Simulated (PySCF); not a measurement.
IRb, charge -1, doublet, at the geometry of the source list (a state made from the parent by changing its charge; the spin is typed, not shown lowest) (core potentials on I, Rb) (in this run its highest filled SCF level lies above zero, so its values depend strongly on the basis, on diffuse functions most of all); PySCF with BHANDHLYP/def2-SVP.

Starting point, a job that works:

Input for PySCF:
```python
from pyscf import gto, scf, dft

mol = gto.Mole()
mol.atom = '''
    Rb   -1.07480000   -0.80340000   -0.93380000
    I     1.07480000    0.80340000    0.93380000
'''
mol.basis = 'def2-svp'
mol.ecp = {'I': 'def2-svp', 'Rb': 'def2-svp'}
mol.charge = -1
mol.spin = 1
mol.verbose = 4
mol.build()

mf = dft.UKS(mol)
mf.xc = 'bhandhlyp'
mf.kernel()
```

It converges to -321.81249 Eh.

Edit:
```diff
 mf = dft.UKS(mol)
-mf.xc = 'bhandhlyp'
+mf = mf.define_xc_('0.5*HF + 0.5*B88, LYP', xctype='GGA')
 mf.kernel()
```

Question: What happens when this is run?

Answer: The hybrid was given through define_xc_ with an HF term. The run ends without an error, but the exact-exchange term is dropped: -309.57674 Eh against -321.81249 Eh for the correct input.

Edit:
```diff
 mf = dft.UKS(mol)
-mf.xc = 'bhandhlyp'
+mf.xc = '0.5*HF + B88, LYP'
 mf.kernel()
```

Question: What happens when this is run?

Answer: The exchange weights add up to more than one. The run ends without an error, but with the wrong result: -334.34904 Eh against -321.81249 Eh for the correct input (-12.54 Eh). Signs: functional in use 0.5*HF + B88, LYP in place of bhandhlyp.

Edit:
```diff
 mf = dft.UKS(mol)
-mf.xc = 'bhandhlyp'
+mf.xc = '50*HF + 0.5*B88, LYP'
 mf.kernel()
```

Question: Predict the outcome of the edited job.

Answer: Exact exchange was typed in per cent. The run doesn't converge: `SCF not converged.`.
